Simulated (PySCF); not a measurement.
Isomers of C5H9F2 (doublet state), one GFN2-xTB conformer each. Single-point energies are computed at B3LYP/pcH-1 (PySCF, gas phase, no added dispersion term), electronic only. GFN2-xTB treats the open shell by occupation alone, and not every SCF solution was tested for stability.

```
         SMILES  GFN2-xTB relative energy (kcal/mol)
     FCC[CH]CCF                                  8.5
CC(C)(C)[C](F)F                                  0.0
     F[CH]CCCCF                                  8.8
     FC[CH]CCCF                                  9.1
```

Conformers: `[F:1][CH2:2][CH2:3][CH:4][CH2:5][CH2:6][F:7]` (doublet state) with F1–C2–C3–C4 -69°, C2–C3–C4–C5 94°, C3–C4–C5–C6 -104°, C4–C5–C6–F7 -65°; `[F:1][CH:2][CH2:3][CH2:4][CH2:5][CH2:6][F:7]` (doublet state) with F1–C2–C3–C4 -80°, C2–C3–C4–C5 179°, C3–C4–C5–C6 180°, C4–C5–C6–F7 180°; `[F:1][CH2:2][CH:3][CH2:4][CH2:5][CH2:6][F:7]` (doublet state) with F1–C2–C3–C4 -146°, C2–C3–C4–C5 -136°, C3–C4–C5–C6 65°, C4–C5–C6–F7 65°.

Problem. What does B3LYP/pcH-1 give for the same structures?

Solution. 
```json
{"SMILES": "CC(C)(C)[C](F)F", "B3LYP/pcH-1 E (Eh)": "-395.61558", "B3LYP/pcH-1 (kcal/mol)": "0.0", "GFN2-xTB (kcal/mol)": "0.0", "point group": "Cs"}
{"SMILES": "FCC[CH]CCF", "B3LYP/pcH-1 E (Eh)": "-395.59864", "B3LYP/pcH-1 (kcal/mol)": "10.6", "GFN2-xTB (kcal/mol)": "8.5", "point group": "C1"}
{"SMILES": "F[CH]CCCCF", "B3LYP/pcH-1 E (Eh)": "-395.59725", "B3LYP/pcH-1 (kcal/mol)": "11.5", "GFN2-xTB (kcal/mol)": "8.8", "point group": "C1"}
{"SMILES": "FC[CH]CCCF", "B3LYP/pcH-1 E (Eh)": "-395.59554", "B3LYP/pcH-1 (kcal/mol)": "12.6", "GFN2-xTB (kcal/mol)": "9.1", "point group": "C1"}
```

Both levels put the same isomer lowest; measured from each level's own lowest isomer, the values differ by up to 3.5 kcal/mol (FC[CH]CCCF: 9.1 against 12.6). As drawn, the lowest has two fluorines on one carbon and a quaternary carbon, which the highest lacks. Neighbours under 5.0 kcal/mol apart (FCC[CH]CCF and F[CH]CCCCF; F[CH]CCCCF and FC[CH]CCCF) can change places with a better method, another conformer or zero-point energy.

Run times: 4 timed runs behind this (inputs of 16 atoms) took 46 to 80 s of wall time each, on one thread of various AMD EPYC, Arm Neoverse and Intel Xeon processors. The hosts were shared with other jobs, which can slow a run.
